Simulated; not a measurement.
The numbers below are computed, except where a source is named.
Problem. All-electron atom: Rf+ in [Rn] 5f14 6d1 7s2. Code: a radial shooting solver on a logarithmic mesh with Libxc functionals. Model: Dirac Kohn-Sham, Slater X-alpha with alpha = 1.034, spin-unpolarised, spherical densities, point nucleus; open shells fill j = l - 1/2 first. Some entries of the table are withheld. Estimate them.

orbital,occ.,eigenvalue (hartree),<r^2> (bohr^2)
1s1/2,2,-5822.277,0.0001793
2s1/2,2,-1146.530,0.002581
2p1/2,2,-1110.383,0.001720
2p3/2,4,-842.7445,0.002870
3s1/2,2,-301.7524,0.01684
3p1/2,2,(1),0.01491
3p3/2,4,(2),0.02087
3d3/2,4,-196.7064,0.01538
3d5/2,6,-184.8414,0.01693
4s1/2,2,-83.04287,0.07607
4p1/2,2,-75.31177,0.07464
4p3/2,4,-57.58023,0.09935
4d3/2,4,-45.76426,0.09547
4d5/2,6,-42.68723,0.1028
4f5/2,6,-27.06869,0.09041
4f7/2,8,-26.18549,0.09370
5s1/2,2,(3),0.3035
5p1/2,2,-16.87384,0.3204
5p3/2,4,-12.09089,0.4269
5d3/2,4,-7.37498,0.5012
5d5/2,6,-6.67238,0.5429
6s1/2,2,-3.41301,1.405
6p1/2,2,-2.37406,1.697
6p3/2,4,-1.56147,2.485
5f5/2,6,-1.32921,0.9436
5f7/2,8,-1.20938,1.001
7s1/2,2,-0.53488,9.090
6d3/2,1,-0.48682,5.328
6d5/2,0,-0.43480,6.055

Solution. 
(1) 3p1/2 eigenvalue (hartree): -285.2519
(2) 3p3/2 eigenvalue (hartree): -221.4275
(3) 5s1/2 eigenvalue (hartree): -20.15476

Run time: the run behind this took 0.23 s (wall time) on one thread (processor not recorded).
